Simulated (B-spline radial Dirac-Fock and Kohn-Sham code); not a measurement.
## The M4-N67N67 Auger spectrum of Np

System: the free neptunium atom in the configuration [Rn] 5f4 7s2 7p1 (not the ground configuration).

These are calculated numbers from a radial atomic solver; the model is Dirac-Fock energy differences between relaxed states, corrected for Breit and QED terms. The two-hole levels come from diagonalising the Coulomb interaction among the jj configurations; intensities are independent-particle Coulomb rates. Kinetic energies are from the vacuum level. Correlation energy is missing from these numbers. Open outer shells are spectators and are not coupled to the holes.

```
kinetic energy (eV)  J  leading jj holes (weight)  leading LS term (weight)  intensity (%)
             2960.2  0                N6N6 (0.93)                ¹S0 (0.70)            0.8
             2972.5  2                N6N6 (0.92)                ¹D2 (0.48)            4.3
             2977.7  4                N6N6 (0.99)                ³H4 (0.66)           20.5
             2979.6  1                N6N7 (1.00)                ³P1 (1.00)            0.5
             2981.2  6                N6N7 (0.97)                ¹I6 (0.96)           50.9
             2982.9  2                N6N7 (0.88)                ³P2 (0.57)            1.0
             2985.5  0                N7N7 (0.93)                ³P0 (0.70)            0.0
             2987.9  3                N6N7 (1.00)                ³F3 (1.00)            2.6
             2988.3  4                N6N7 (0.99)                ³F4 (0.36)            7.4
             2990.2  5                N6N7 (1.00)                ³H5 (1.00)           11.1
             2994.1  2                N7N7 (0.95)                ¹D2 (0.52)            0.3
             2999.5  4                N7N7 (1.00)                ³F4 (0.60)            0.2
             3001.0  6                N7N7 (0.97)                ³H6 (0.96)            0.3
```

The strongest line, by its leading LS label ¹I6, lies at 2981.2 eV. The mean weight of the leading component is 0.96 in jj and 0.73 in LS coupling, so jj labels describe these levels better.
